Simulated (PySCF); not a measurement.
## Substituent effects on chemical shifts

Parent skeleton `[CH2:1]1[CH2:2][SiH2:3][NH:4][SiH2:5]1`; one hydrogen on atom 1 is replaced by X. Hydrogens on one atom are averaged.

- shieldings: GIAO PBE0/pcSseg-1
- geometry: PBE0-D3(BJ)/def2-SVP
- run in PySCF 2.14.0 with density-fitted response routines
- one conformer, one averaged value for each set of equivalent atoms, no relativistic terms, in vacuum

References, each an isolated molecule treated in the same way: TMS for ¹³C (σref 184.41), ²⁹Si (σref 351.99), ¹H (σref 31.27); ¹⁵N (σref 265.67) against NH3.

Parent (X = H): C1 6.0, C2 6.0, Si3 -18.6, N4 8.2, Si5 -18.6, H(C1) 1.03, H(C2) 1.03, H(Si3) 4.87, H(Si5) 4.87 ppm. Effects are Δδ = δ(X) − δ(H), positive for deshielding.

(1) Order these by the shift of C1, most shielded first.
A. X = SO2CH3
B. X = cBu
C. X = N-pyrrolyl
D. X = N(SiH3)2
E. X = CH=NH
F. X = OGeH3

(2) Order these by the shift of N4, most shielded first.
A. X = N(SiH3)2
B. X = CCl3
C. X = CH=NH

(3) Order these by the shift of Si3, most shielded first.
A. X = CH=NMe
B. X = N(SiH3)2
C. X = N-pyrrolyl
D. X = SO2CH3

Answers

(1) B (+25.6 ppm), E (+33.1 ppm), D (+38.0 ppm), C (+40.0 ppm), A (+48.0 ppm), F (+62.9 ppm).

(2) A (-1.0 ppm), C (+0.6 ppm), B (+3.8 ppm).

(3) B (-3.6 ppm), C (-2.0 ppm), A (+1.7 ppm), D (+4.2 ppm).

Experimental scales use liquid or dissolved standards, which lie at an offset from isolated NH3 (liquid NH3: subtract about 20 ppm).

Timing: 10 timed runs behind this (PBE0/pcSseg-1 NMR shielding; inputs of 14 to 24 atoms) needed 16 s to 2.1 min of wall time each (median 74 s), on one thread of various Arm Neoverse processors (where recorded). Some hosts were shared with other jobs.
